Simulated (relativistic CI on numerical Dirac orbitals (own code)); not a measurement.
# Fm²⁺: resonant inelastic scattering at the O4,5 edge

Computed with this model: Dirac-Coulomb-Breit CI, orbitals from a KLI potential per configuration, model QED (radiative potential, 1s self-energy scaled to tabulated hydrogen-like ionisation energies), valence Slater integrals scaled by 0.9, Kramers-Heisenberg scattering through one core-hole configuration in a parametric crystal field; configurations [Rn] 5f12 → [Xe] 4f14 5d9 5f13 6s2 6p6; 300 K; core-hole width 1 eV; summed over polarisations. Incident energies are the highest absorption maxima for each field (at most a few, so the weaker spin-orbit partner edge can be absent), on the computed scale of the free ion. Intensities are in per cent of the strongest line above 0.02 eV; levels within 1 cm⁻¹ are merged; final levels count from the ground level, the first row holds all elastic scattering, lines under 0.4 are left out and each table stops after 24 rows. The scale of the Slater integrals is a model choice and moves the terms in proportion.

Field parameters in Wybourne normalisation; cubic f-shell fields have B⁴₄ = √(5/14) B⁴₀ and B⁶₄ = −√(7/2) B⁶₀. The field is a parameter set, without covalency.

S is read from ⟨S²⟩ = S(S + 1).

C2v, B20 = 280, B22 = 470, B40 = -200, B42 = 610, B44 = -850, B60 = 360, B62 = 510, B64 = 610, B66 = 640 cm⁻¹:

```
Final level (eV)  Degeneracy     S  132.8 eV  137.2 eV  140.4 eV
           0.000           1  0.98     137.3     306.9     795.2
           0.000           1  0.98      12.7      65.3     166.1
           0.006           1  0.98      13.8      69.0     178.2
           0.007           1  0.98      13.6      68.8     178.3
           0.027           1  0.98       4.9      26.0      63.1
           0.034           1  0.98       2.9      21.4      52.8
           0.049           1  0.98      12.9      34.6      86.2
           0.050           1  0.98      14.5      38.6      96.6
           0.050           1  0.98       4.5      17.2      42.5
           0.063           1  0.98       7.0      16.9      44.6
           0.071           1  0.98       5.3      13.5      34.7
           0.072           1  0.98       7.9      16.9      43.9
           0.074           1  0.98       7.7      16.6      42.7
           0.460           1  0.74       0.2       2.6       9.8
           0.477           1  0.74       0.3       4.0      14.6
           0.478           1  0.75       0.2       1.6       6.1
           0.489           1  0.75       0.1       2.3       8.5
           0.490           1  0.74       0.3       3.6      12.8
           0.504           1  0.75       0.1       1.6       5.9
           0.506           1  0.75       0.1       1.6       5.6
           0.515           1  0.75       0.2       3.7      13.6
           0.522           1  0.75       0.2       2.4       9.3
           1.630           1  0.99       1.1      16.3      55.5
           1.632           1  1.00       1.2      17.6      58.9
```

C2v, B20 = -620, B22 = 120, B40 = -1460, B42 = 370, B44 = -240, B60 = -1010, B62 = -390, B64 = -420, B66 = 220 cm⁻¹:

```tsv
Final level (eV)	Degeneracy	S	132.8 eV	137.3 eV	140.5 eV
0.000	1	0.98	113.6	238.3	698.1
0.001	1	0.98	6.8	57.5	166.8
0.023	1	0.98	10.1	32.1	92.9
0.027	1	0.98	11.4	34.2	100.0
0.028	1	0.98	3.4	18.0	51.3
0.036	1	0.98	6.3	21.6	63.2
0.040	1	0.98	2.3	14.4	40.5
0.051	1	0.98	5.8	16.3	47.9
0.061	1	0.98	7.6	17.0	49.8
0.066	1	0.98	7.7	15.6	46.9
0.072	1	0.98	5.7	11.9	35.9
0.073	1	0.98	5.4	11.8	34.7
0.081	1	0.98	5.0	9.7	29.3
0.474	1	0.74	0.2	3.0	12.0
0.479	1	0.74	0.1	0.9	4.1
0.485	1	0.74	0.3	4.6	18.0
0.491	1	0.75	0.1	1.8	7.4
0.493	1	0.75	0.1	1.3	5.4
0.496	1	0.74	0.1	0.4	1.8
0.505	1	0.75	0.1	2.1	8.0
0.526	1	0.75	0.1	1.2	5.5
0.530	1	0.75	0.1	1.5	6.3
1.631	1	0.99	1.2	17.7	54.0
1.632	1	1.00	1.2	18.0	54.7
```

Oh, B40 = 2180, B60 = 1010 cm⁻¹:

```csv
Final level (eV),Degeneracy,Irrep,S,132.9 eV,137.3 eV,140.5 eV
0.000,1,A1,0.98,35.1,72.9,200.8
0.021,3,T1,0.98,4.0,37.2,100.0
0.026,1,A2,0.98,2.3,7.7,22.4
0.031,3,T2,0.98,10.3,32.5,90.4
0.109,2,E,0.98,4.4,8.7,23.0
0.112,3,T2,0.98,8.2,14.6,38.4
0.463,3,T2,0.73,0.5,2.6,10.9
0.525,1,A1,0.74,0.2,0.2,1.6
0.538,3,T1,0.75,0.2,1.4,7.0
0.550,2,E,0.76,0.2,2.3,7.4
1.614,2,E,0.90,0.3,5.0,15.9
1.655,3,T1,1.00,0.7,10.6,32.0
1.683,3,T2,1.00,0.5,5.1,20.9
1.727,3,T1,1.00,0.2,3.5,8.9
1.780,2,E,0.77,0.2,3.0,6.5
1.790,3,T2,0.67,0.0,0.2,0.5
2.117,3,T2,0.82,0.1,1.0,4.7
2.132,2,E,0.80,0.0,0.4,2.5
2.164,3,T1,0.80,0.0,0.7,2.5
2.210,1,A1,0.79,0.0,0.4,0.4
2.283,3,T1,1.00,0.0,0.1,0.5
2.310,3,T2,0.98,0.0,0.2,0.7
3.664,3,T2,0.76,0.0,1.9,0.5
3.735,2,E,0.71,0.0,0.7,0.4
```

For the first field the strongest loss at the lowest incident energy is the level at 0.05 eV (S = 0.98, against 0.98 in the thermal ground state).
